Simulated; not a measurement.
The numbers below are computed, except where a source is named.
Problem. All-electron atom: Pa29+ in [Kr] 4d10 4f14 5s2 (the NIST ground configuration). Level of theory: non-relativistic Kohn-Sham, LDA (Slater exchange, Perdew-Wang correlation), spin-unpolarised, spherical densities, point nucleus; relativity is left out, which matters for an element this heavy (a radial shooting solver on a logarithmic mesh with Libxc functionals). Some entries of the table are withheld. Estimate them.

orbital  occ.  eigenvalue (hartree)  <r> (bohr)
1s          2                   (1)     0.01663
2s          2             -653.1371     0.06959
2p          6             -632.8472     0.05867
3s          2             -184.9375      0.1733
3p          6                   (2)      0.1643
3d         10             -156.4495      0.1423
4s          2                   (3)      0.3672
4p          6             -61.94791      0.3661
4d         10             -53.41395      0.3608
4f         14                   (4)      0.3438
5s          2             -32.91452      0.6899
5p          0             -30.92706      0.7036
6s          0             -19.84640       1.115

Solution. 
(1) 1s eigenvalue (hartree): -3636.092
(2) 3p eigenvalue (hartree): -175.0134
(3) 4s eigenvalue (hartree): -66.52709
(4) 4f eigenvalue (hartree): -41.62483

Cost: the run behind this took 0.09 s of wall time on one thread (processor not recorded).
